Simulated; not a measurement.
C$_{4}$H$_{12}$O$_{2}$Si, charge +2, triplet, at the geometry of the source list (a state made from the parent by changing its charge; the spin is typed, not shown lowest); the program with SVWN5/def2-SVP.

Input for the program:
Input:
```yaml
crystal:
  periodic: [false, false, false]
  atoms:
    - {symbol: C, position_ang: [-1.94590000, -1.39060000, 0.63670000]}
    - {symbol: O, position_ang: [-0.61890000, -0.95920000, 0.69300000]}
    - {symbol: Si, position_ang: [0.08070000, 0.34400000, -0.01650000]}
    - {symbol: C, position_ang: [-0.67850000, 1.98930000, 0.54080000]}
    - {symbol: C, position_ang: [0.01830000, 0.16000000, -1.91570000]}
    - {symbol: O, position_ang: [1.59490000, 0.39160000, 0.56900000]}
    - {symbol: C, position_ang: [2.54260000, -0.63650000, 0.62760000]}
    - {symbol: H, position_ang: [-2.02320000, -2.30800000, 1.22120000]}
    - {symbol: H, position_ang: [-2.25080000, -1.59430000, -0.39240000]}
    - {symbol: H, position_ang: [-2.61670000, -0.63810000, 1.05870000]}
    - {symbol: H, position_ang: [-1.71260000, 2.06540000, 0.21830000]}
    - {symbol: H, position_ang: [-0.14440000, 2.83910000, 0.13110000]}
    - {symbol: H, position_ang: [-0.66130000, 2.08130000, 1.62220000]}
    - {symbol: H, position_ang: [0.47580000, -0.77320000, -2.23740000]}
    - {symbol: H, position_ang: [0.54630000, 0.96850000, -2.41190000]}
    - {symbol: H, position_ang: [-1.00220000, 0.16450000, -2.28970000]}
    - {symbol: H, position_ang: [3.47000000, -0.21140000, 1.01520000]}
    - {symbol: H, position_ang: [2.19990000, -1.43250000, 1.29280000]}
    - {symbol: H, position_ang: [2.72610000, -1.05990000, -0.36300000]}
basis:
  gaussian:
    orbitals: def2-SVP
hamiltonian:
  xc: {name: SVWN5}
total_charge: 2
magnetization: {spin_polarized: false, initial_magnetization: 2}
```

Q: Write the output that the program gives for this input, abridged.

A: 
```
Functional definition: SVWN5
1810 factors; their error is unknown
mean field evaluation 1: about -16150.7856 eV, gradient 1.2e2 eV
mean field evaluation 2: about -16102.2404 eV, gradient 1.8e2 eV
mean field evaluation 4: about -16172.8237 eV, gradient 4.4e1 eV
mean field evaluation 8: about -16181.1053 eV, gradient 2.4e1 eV
mean field evaluation 16: about -16150.7819 eV, gradient 1.2e2 eV
mean field evaluation 32: about -16183.5832 eV, gradient 2.2e-5 eV
mean field evaluation 64: about -16183.5384 eV, gradient 3.1e0 eV
mean field evaluation 96: about -16183.2058 eV, gradient 2.8e0 eV
mean field evaluation 128: about -16140.1891 eV, gradient 1.3e2 eV
mean field evaluation 160: about -16183.0643 eV, gradient 3.8e0 eV
mean field -16183.58316026 eV, -594.7357115130 hartree, gradient 4.4e-6 eV, S^2 2.000000; 12 other end points of the search recorded, 0 dependent functions left out
reference -16183.58319807 eV, -594.7357129023 hartree; 33, 31 occupied and 129, 131 virtual orbitals, 1810 factors
Total energy: -16183.58319807 eV, -594.7357129023 hartree
```
